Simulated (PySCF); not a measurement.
# Identify the compound

Molecular formula: C$_{8}$H$_{12}$P$_{2}$. Simulated spectra:

1H NMR (600 MHz, computed): δ 10.79 (m, 1H), 9.43 (m, 2H), 1.46 (s, 9H).

13C{1H} NMR (computed): δ 192.0 (CH), 159.1 (C), 158.4 (CH, 2C), 40.5 (C), 33.3 (CH3, 3C).

[PySCF: shielding tensors at PBE0/pcSseg-1 (GIAO); coordinates at the GFN2-xTB level; fast rotation and ring inversion assumed for equivalent nuclei; relativity neglected; no solvent model; a single conformation]

Referencing at the same level of theory: TMS for 1H, 13C.

Question: Which of these isomers gave the spectra?
A. Cc1pcc(C(C)C)cp1
B. Cc1pccpc1C(C)C
C. Cc1ccpc(C(C)C)p1
D. Cc1cpc(C(C)C)pc1
E. CC(C)(C)c1cpcpc1

Answer: E. 

- 5 carbon signals for 8 carbons: some carbons are equivalent by symmetry or fast rotation.
- Carbon types of the structure: 2 × C, 3 × CH, 3 × CH3, which accounts for all hydrogens.
- δC 192.0, 158.4: aromatic CH.
- δC 159.1: substituted aromatic carbon.
- δC 40.5: quaternary sp3 carbon on an aromatic ring; saturated and bonded to C and H only.
- δC 33.3: methyl carbon; a saturated carbon with 1 carbon neighbour and no heteroatom attached.
- δH 10.79, 9.43: hydrogen on an aromatic CH; it sits in the deshielding region of the aromatic ring current.

The others: Cc1ccpc(C(C)C)p1 would give 7 carbon signals, not 5; Cc1pcc(C(C)C)cp1 would give 6 carbon signals, not 5; Cc1cpc(C(C)C)pc1 would give 6 carbon signals, not 5; Cc1pccpc1C(C)C would give 7 carbon signals, not 5.

Splittings by 31P in the carbon and heteronuclear signals aren't shown, as no couplings were computed. Shifts are as computed. Against solution values, carbons near 30 ppm lie about +3 ppm off and those near 130 ppm about +5 ppm. Of 1211 compounds with measured shifts, 218 miss one by over three times the rms of a fit or turn the order of signals round; such compounds aren't used in these exercises. Multiplicities follow the n + 1 count of equivalent neighbours, as no J values were calculated; m marks all less simple cases, F and P coupling included.

Timing: 5 timed runs behind this (PBE0/pcSseg-1 NMR shielding; inputs of 22 atoms) took 44 s to 2.7 min of wall time each (median 73 s), on one thread of Arm Neoverse V2 or Intel Xeon 6975P-C (where recorded). Some hosts were shared with other jobs.
